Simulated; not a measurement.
Values are calculated unless marked as measured or tabulated.
Md42+, 59 electrons, occupied as [Kr] 4d10 4f13.

Level of theory: scalar-relativistic Kohn-Sham, PBE, spin-polarised, spherical densities, finite nucleus; open shells are filled with parallel spins first (spin-orbit coupling, left out, can overturn this in heavy ions); Fermi nuclear charge, rms radius 5.89 fm (estimated from 0.836 A^(1/3) + 0.57 fm) (a radial shooting solver on a logarithmic mesh with Libxc functionals).

Energy parts (hartree):
part                       energy
total                 -34643.2982
kinetic                42750.4668
electron-nucleus      -85939.0335
Hartree                 9042.8733
exchange-correlation    -497.6047

Orbitals (lengths in bohr, moments of r in powers of bohr):
orbital  occ.  eigenvalue (hartree)      <r^2>       <r^4>
1s up       1             -5431.565  0.0001987   1.170e-07
1s down     1             -5431.565  0.0001987   1.170e-07
2s up       1             -1100.214   0.002928  0.00001522
2s down     1             -1100.212   0.002928  0.00001522
2p up       3             -891.7822   0.002771  0.00001542
2p down     3             -891.7801   0.002771  0.00001542
3s up       1             -327.0399    0.01874   0.0005306
3s down     1             -326.9865    0.01873   0.0005303
3p up       3             -270.2620    0.02091   0.0006831
3p down     3             -270.2029    0.02091   0.0006828
3d up       5             -228.1752    0.01754   0.0005323
3d down     5             -228.1288    0.01753   0.0005319
4s up       1             -126.2306    0.08261    0.009650
4s down     1             -126.1511    0.08264    0.009656
4p up       3             -107.3322    0.09767     0.01365
4p down     3             -107.2599    0.09771     0.01366
4d up       5             -91.05296     0.1029     0.01575
4d down     5             -90.98150     0.1029     0.01577
4f up       7             -75.11449    0.09188     0.01377
4f down     6             -75.03071    0.09197     0.01380

The highest occupied level is 4f down at -2041.7 eV. The density falls to 0.001 e/bohr^3 at r = 0.94 bohr. The spin density at the nucleus is -35.22 e/bohr^3 (1s 0.08, 2s -7.52, 3s -68.73, 4s 40.95). The electron density at the nucleus is 1.492e+07 e/bohr^3 (large components only).

Run time: the calculation behind this took 0.19 s of wall time on one thread (processor not recorded).
